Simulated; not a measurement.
A geometry optimisation was started from the structure below. SiCl3(OH), start shape: square planar, trans Cl/Cl, Cl/O.

```xyz
6

Si    -0.3130     0.0000    -0.1465
O      1.5300     0.0000    -0.1465
H      1.9399     0.0000     0.7326
Cl    -0.3130     2.2179    -0.1465
Cl    -2.5309     0.0000    -0.1465
Cl    -0.3130    -2.2179    -0.1465
```
Charge 0, spin multiplicity 1.

Calculation: PBE/def2-TZVP, restricted.

After 15 energy evaluations the energy has fallen by 75.4 kcal/mol and the intended bonds are there, in a shape that is tetrahedral. The end point (Cs): first-order saddle, 156i cm⁻¹. The lowest imaginary mode moves mainly H3. The symmetry of the start probably held the run here.
Pushed off the saddle, the structure relaxes by a further 0.37 kcal/mol and now the bonds are those of the previous point, in a shape that is tetrahedral (now against before: another conformation, Cl–Si–O–H torsions 60/180° against 0/121°). The end point (Cs): minimum.

Final distances Si1–O2 1.636 Å, Si1–Cl4 2.049 Å, Si1–Cl5 2.049 Å, Si1–Cl6 2.034 Å; angles at Si1 106, 108, 110, 110, 111, 111°.

Bonds are judged by distance (1.2 times the sum of covalent radii, 1.32 for bridging hydrogen, 1.5 where pieces are held stiffly; atoms across a flat four-ring of two O, N, S or halogen bridges, and doubly bridged s-block atoms, are not joined).
